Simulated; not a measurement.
Consider the cleavage of the B–Si bond: `B[SiH2]O` + `N=C(O)Cl` → `BOC(=N)Cl` + `O[SiH3]`.

Calculated with an electronic-structure code (gas phase, PBE0-D4/def2-TZVP geometries, no zero-point term in ΔE). CCSD(T)/CBS adds triple-zeta CCSD(T) − MP2 to the extrapolated MP2 energy (def2 sets, frozen cores). DFT in def2-TZVPP. B3LYP here is the variant with VWN-RPA as its local correlation; programs differ in this. One conformer a species, not always the lowest.

`B[SiH2]O`:

Cartesian coordinates in Å:
```
B -0.602 -0.719 -1.013
Si 0.577 0.080 0.399
O 0.164 1.592 0.928
H -1.678 -0.286 -1.310
H -0.246 -1.716 -1.571
H 1.981 0.206 -0.071
H 0.565 -0.911 1.524
H -0.761 1.754 1.114
```

`N=C(O)Cl`:

Z-matrix (Å, degrees):
```
C
O 1 1.330
Cl 1 1.737 2 109.8
N 1 1.250 2 123.7 3 -180.0
H 2 0.968 1 106.1 3 180.0
H 4 1.012 1 113.2 2 -179.9
```

`BOC(=N)Cl`:

Z-matrix (Å, degrees):
```
B
O 1 1.360
H 1 1.190 2 115.9
H 1 1.196 2 119.8 3 179.8
C 2 1.360 1 123.0 3 177.1
Cl 5 1.719 2 110.0 1 138.4
N 5 1.245 2 128.9 1 -43.6
H 7 1.018 5 111.8 2 1.6
```

`O[SiH3]`:

Z-matrix (Å, degrees):
```
Si
O 1 1.648
H 1 1.489 2 111.7
H 1 1.489 2 111.7 3 120.9
H 1 1.481 2 105.9 3 -119.6
H 2 0.957 1 117.9 3 -60.5
```

Problem. Is it downhill or uphill in electronic energy at CCSD(T)/CBS, and by how much? (Best estimate.)

Solution. Computed: Downhill: ΔE = -128.9 kJ/mol.

Problem. What do these levels give: LDA (SPW92), B3LYP-D4, PBE-QIDH, CCSD(T)/def2-SVP, HF/def2-TZVPP, MP2/CBS(def2)? (Estimate.)

Solution. The program gave: LDA (SPW92) -121.2, B3LYP-D4 -129.3, PBE-QIDH -125.0, CCSD(T)/def2-SVP -144.3, HF/def2-TZVPP -135.0, MP2/CBS(def2) -133.7 kJ/mol.

Largest T1 diagnostic among the species: 0.014.

Leaving LDA and LC-ωPBE aside and taking each functional with its dispersion term where it has one, the values, not all of them listed here, spread over 19.9 kJ/mol, from CAM-B3LYP-D4 to revPBE-D4. LDA lies −7.8 kJ/mol from PBE without D4. At CCSD(T), def2-SVP lies −15.4 kJ/mol from the extrapolated value and def2-TZVPP −2.2 kJ/mol. From BLYP to BHLYP (50 % exact exchange), in def2-TZVPP and without D4, ΔE moves by −6.5 kJ/mol.

Wall times of runs on species here (6 to 8 atoms): CCSD(T)/def2-SVP single point (4 runs), 0.4 to 7.5 s each; PBE-D4/def2-TZVPP single point (4 runs), 1.1 to 5.5 s each; PBE0-D4/def2-TZVPP single point (4 runs), 1 to 6 s each; CAM-B3LYP-D4/def2-TZVPP single point (4 runs), 1.1 to 7 s each; PBE0-D4/def2-TZVP relaxation (4 runs), 6 to 73 s each; PBE0-D4/def2-TZVP vibrational analysis (4 runs), 22 s to 3.9 min each. They ran on 2 threads of various Arm Neoverse processors (where recorded). Some hosts were shared, so the times are rough. The program was a development build.
